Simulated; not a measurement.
Reactions of C2H8OSi (`CCO[SiH3]`).

Program: an electronic-structure code. Geometries: PBE0-D4/def2-TZVP. ΔE: electronic, gas phase. CCSD(T)/CBS is the MP2 limit (def2-TZVPP, def2-QZVPP) plus CCSD(T) − MP2 in def2-TZVPP, frozen cores. This one scheme is used for every species. Functionals use def2-TZVPP. B3LYP here is the variant with VWN-RPA as its local correlation; programs differ in this. Triplets are unrestricted, without spin–orbit coupling. Elements past krypton have def2 core potentials. For Ge, Se, Te outer-core shells are correlated without core-valence functions, which leaves a few kJ/mol of doubt a bond. Scalar relativity is left out up to krypton. One conformer a species, not always the lowest.

```csv
reaction,CCSD(T)/CBS(def2) (eV)
`CCO[SiH3]` → `O[SiH3]` + `C=C`,?
`CCO[SiH3]` + `[NH2][AlH][SiH2]O` → `[NH2][Al]([SiH3])[SiH2]O` + `CCO`,?
`CCO[SiH3]` + `[SiH3][SeH]` → `CC[Se][SiH3]` + `O[SiH3]`,-0.41
`CCO[SiH3]` + `F[CH](F)[GeH3]` → `F[CH](F)[GeH2][SiH3]` + `CCO`,0.70
`CCO[SiH3]` + `N[SiH](N)O` → `N[SiH](N)O[SiH3]` + `CCO`,-0.17
`CCO[SiH3]` → `CO[SiH3]` + `[CH2]` (triplet),4.66
`CCO[SiH3]` + `N[SiH2]S` → `N[SiH2]S[SiH3]` + `CCO`,?
`CCO[SiH3]` → `CCO` + `[SiH2]`,3.36
`CCO[SiH3]` + `C=C[SiH3]` → `C=C([SiH3])[SiH3]` + `CCO`,0.87
`CCO[SiH3]` + H₂Te → `[SiH3]OC[TeH]` + CH₄,-0.05
```

(1) Fill in the missing values. (An estimate is asked.)

Largest T1 diagnostic: 0.014, for `[SiH2]`.

Answers

(1) The program gave: `CCO[SiH3]` → `O[SiH3]` + `C=C`: +0.67 eV; `CCO[SiH3]` + `[NH2][AlH][SiH2]O` → `[NH2][Al]([SiH3])[SiH2]O` + `CCO`: +0.81 eV; `CCO[SiH3]` + `N[SiH2]S` → `N[SiH2]S[SiH3]` + `CCO`: +0.25 eV.

Wall-clock times of runs on species here (3 to 13 atoms): PBE0-D4/def2-TZVPP single point (22 runs), 0.25 to 6 s each on 2 to 4 threads, plus one NVIDIA H100 GPU for one of the runs; PBE0-D4/def2-TZVP vibrational analysis (17 runs), 0.9 s to 4 min each on 2 to 4 threads. They ran on various AMD EPYC and Arm Neoverse processors (where recorded). Some hosts and some GPUs were shared, so the times are rough. The program was a development build.
